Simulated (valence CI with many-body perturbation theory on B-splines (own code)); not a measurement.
**E1 transitions of Sg¹⁰¹⁺**

Computed by relativistic CI+MBPT: three valence electrons over a frozen Dirac-Fock core [He], a basis of 11 s, 11 p, 9 d, 7 f, 5 g, 2 h, 1 i functions for each j, with the one-electron correlation potential Σ1 (screened to all orders), the two-electron term Σ2, the three-electron term Σ3, Breit, model QED; selected single and double excitations, second order for the rest (own B-spline code, finite nucleus).

No measured spectrum was set against this ion. As an estimate, large intervals hold to a few tenths of a per cent, small ones and those within an open d or f shell to about a per cent.

Lines 101 to 150 of 282 in falling wavelength, among levels below 299500 × 10³ cm⁻¹, chosen from the strongest by gf and those to the six lowest levels. Wavelengths and rates use the calculated energies. Electric multipoles are in the length gauge, E1 and E2 with the static RPA response of the core. Weak lines are less certain than strong ones. Lines between different terms over intervals too small for the method are left out, as are lines whose strength nearly cancels. The highest levels of a list are the least certain.

Levels are named by their leading jj configuration (3d3/2^4 stands for four electrons in 3d with j = 3/2), which in mixed levels can hold well under half, so a name can repeat and another be missing. Letters in brackets count levels of one name in rising energy.

```
λ vac (Å)                          Upper                       Lower   A (s⁻¹)  log gf  Branch %
    1.632             (2s^2 4d5/2) J=5/2          (2s^2 3p3/2) J=3/2  7.39e+14    0.25      24.0
    1.563             (2s^2 2p3/2) J=3/2          (2s 2p1/2^2) J=1/2  3.53e+12   -2.29      59.0
    1.411     (2s 2p1/2 2p3/2) J=3/2 [a]          (2s^2 2p1/2) J=1/2  5.47e+12   -2.19      66.7
    1.407             (2s 2p3/2^2) J=5/2          (2s^2 2p3/2) J=3/2  1.48e+14   -0.58      96.0
    1.400          (2p1/2 2p3/2^2) J=3/2      (2s 2p1/2 2p3/2) J=1/2  3.79e+14   -0.35      40.1
    1.399          (2p1/2 2p3/2^2) J=3/2  (2s 2p1/2 2p3/2) J=3/2 [b]  4.67e+13   -1.26       4.9
    1.399         (2s 2p1/2 4p1/2) J=3/2     (2s 2p1/2 3s) J=1/2 [b]  2.98e+14   -0.46      14.8
    1.397          (2p1/2 2p3/2^2) J=5/2  (2s 2p1/2 2p3/2) J=3/2 [b]  4.68e+14   -0.09      50.7
    1.393          (2p1/2^2 4p1/2) J=1/2          (2p1/2^2 3s) J=1/2  5.12e+14   -0.53      21.2
    1.391     (2p1/2 2p3/2 3s) J=3/2 [b]     (2s 2p1/2 3s) J=1/2 [b]  2.42e+14   -0.55      10.2
    1.391                (2p3/2^3) J=3/2          (2s 2p3/2^2) J=3/2  9.33e+14    0.03      65.8
    1.390                (2p3/2^3) J=3/2          (2s 2p3/2^2) J=1/2  2.27e+14   -0.58      16.0
    1.389     (2s 2p1/2 4p1/2) J=1/2 [a]     (2s 2p1/2 3s) J=1/2 [a]  4.90e+14   -0.55      36.5
    1.388         (2s 2p1/2 4p1/2) J=3/2         (2s 2p1/2 3s) J=3/2  3.57e+14   -0.39      17.7
    1.388  (2p1/2 2p3/2 3p1/2) J=3/2 [a]      (2s 2p1/2 3p1/2) J=3/2  1.99e+14   -0.64       4.2
    1.387      (2p1/2 2p3/2 3p1/2) J=5/2      (2s 2p1/2 3p1/2) J=3/2  4.68e+14   -0.09       9.8
    1.386             (2s^2 4p1/2) J=1/2             (2s^2 3s) J=1/2  9.17e+14   -0.28      64.2
    1.386  (2p1/2 2p3/2 3p1/2) J=3/2 [b]  (2s 2p1/2 3p1/2) J=1/2 [b]  4.53e+14   -0.28       9.6
    1.384     (2s 2p1/2 4p1/2) J=1/2 [b]         (2s 2p1/2 3s) J=3/2  4.81e+14   -0.56      28.9
    1.384      (2p1/2 2p3/2 3p1/2) J=1/2  (2s 2p1/2 3p1/2) J=1/2 [a]  3.94e+14   -0.65       8.5
    1.383     (2s 2p1/2 2p3/2) J=3/2 [b]          (2s^2 2p1/2) J=1/2  6.18e+14   -0.15      99.9
    1.383  (2p1/2 2p3/2 3p1/2) J=3/2 [a]  (2s 2p1/2 3p1/2) J=1/2 [a]  2.59e+14   -0.53       5.5
    1.383         (2p1/2 2p3/2 3s) J=5/2         (2s 2p1/2 3s) J=3/2  4.57e+14   -0.10      28.9
    1.383          (2p1/2^2 2p3/2) J=3/2          (2s 2p1/2^2) J=1/2  4.63e+14   -0.28      99.9
    1.383         (2s 2p1/2 2p3/2) J=1/2          (2s^2 2p1/2) J=1/2  6.40e+14   -0.44      99.5
    1.383         (2s 2p3/2 3p1/2) J=1/2          (2s^2 3p1/2) J=1/2  5.91e+14   -0.47      18.2
    1.383     (2s 2p3/2 3p1/2) J=3/2 [b]          (2s^2 3p1/2) J=1/2  6.21e+14   -0.15      26.2
    1.381          (2p1/2 2p3/2^2) J=1/2      (2s 2p1/2 2p3/2) J=1/2  3.16e+14   -0.74      32.7
    1.380          (2p1/2 2p3/2^2) J=1/2  (2s 2p1/2 2p3/2) J=3/2 [b]  6.43e+14   -0.43      66.4
    1.380     (2p1/2 2p3/2 3s) J=3/2 [a]     (2s 2p1/2 3s) J=1/2 [a]  3.85e+14   -0.36      26.6
    1.379        (2s 2p3/2 3s) J=3/2 [b]             (2s^2 3s) J=1/2  5.88e+14   -0.17      34.0
    1.378          (2p1/2 2p3/2^2) J=3/2      (2s 2p1/2 2p3/2) J=5/2  4.92e+13   -1.25       5.2
    1.377             (2s 2p3/2^2) J=1/2          (2s^2 2p3/2) J=3/2  4.85e+14   -0.56      98.2
    1.377             (2s 2p3/2^2) J=3/2          (2s^2 2p3/2) J=3/2  9.46e+14    0.03      98.7
    1.376          (2p1/2 2p3/2^2) J=5/2      (2s 2p1/2 2p3/2) J=5/2  4.43e+14   -0.12      48.0
    1.372          (2p1/2 2p3/2^2) J=3/2  (2s 2p1/2 2p3/2) J=3/2 [a]  4.64e+14   -0.28      49.2
    1.370          (2p1/2 2p3/2^2) J=5/2  (2s 2p1/2 2p3/2) J=3/2 [a]  1.16e+13   -1.71       1.3
    1.362                (2p3/2^3) J=3/2          (2s 2p3/2^2) J=5/2  2.48e+14   -0.56      17.5
    1.354          (2p1/2 2p3/2^2) J=1/2  (2s 2p1/2 2p3/2) J=3/2 [a]  6.44e+12   -2.45       0.7
    1.267     (2s 2p1/2 4d3/2) J=3/2 [b]  (2s 2p1/2 3p1/2) J=1/2 [b]  2.53e+14   -0.61       6.6
    1.267         (2s 2p1/2 4d3/2) J=1/2  (2s 2p1/2 3p1/2) J=1/2 [b]  3.65e+14   -0.75       7.8
    1.258             (2s^2 4d3/2) J=3/2          (2s^2 3p1/2) J=1/2  4.53e+14   -0.37      11.9
    1.256     (2s 2p1/2 4d3/2) J=3/2 [a]  (2s 2p1/2 3p1/2) J=1/2 [a]  4.32e+14   -0.39      22.4
    1.255         (2s 2p1/2 4d3/2) J=5/2      (2s 2p1/2 3p1/2) J=3/2  4.66e+14   -0.18      46.5
    1.254     (2s 2p1/2 4d3/2) J=3/2 [b]      (2s 2p1/2 3p1/2) J=3/2  2.04e+14   -0.72       5.3
    1.243         (2s 2p1/2 4p3/2) J=5/2         (2s 2p1/2 3s) J=3/2  1.16e+14   -0.79      49.2
   0.7055             (2s^2 3p1/2) J=1/2  (2s 2p1/2 2p3/2) J=3/2 [b]  2.48e+13   -2.43      28.5
   0.6987        (2s 2p1/2 3s) J=1/2 [a]  (2s 2p1/2 2p3/2) J=3/2 [b]  1.07e+14   -1.80       5.9
   0.6975     (2p1/2 2p3/2 3s) J=3/2 [b]       (2p1/2 2p3/2^2) J=1/2  5.34e+14   -0.81      22.4
   0.6974            (2s 2p1/2 3s) J=3/2  (2s 2p1/2 2p3/2) J=3/2 [b]  2.61e+14   -1.12      13.2
```

Cost: the calculation behind this took 2.3 min of wall time on one thread of Intel Xeon Platinum 8375C (Ice Lake). The host was shared with other jobs.
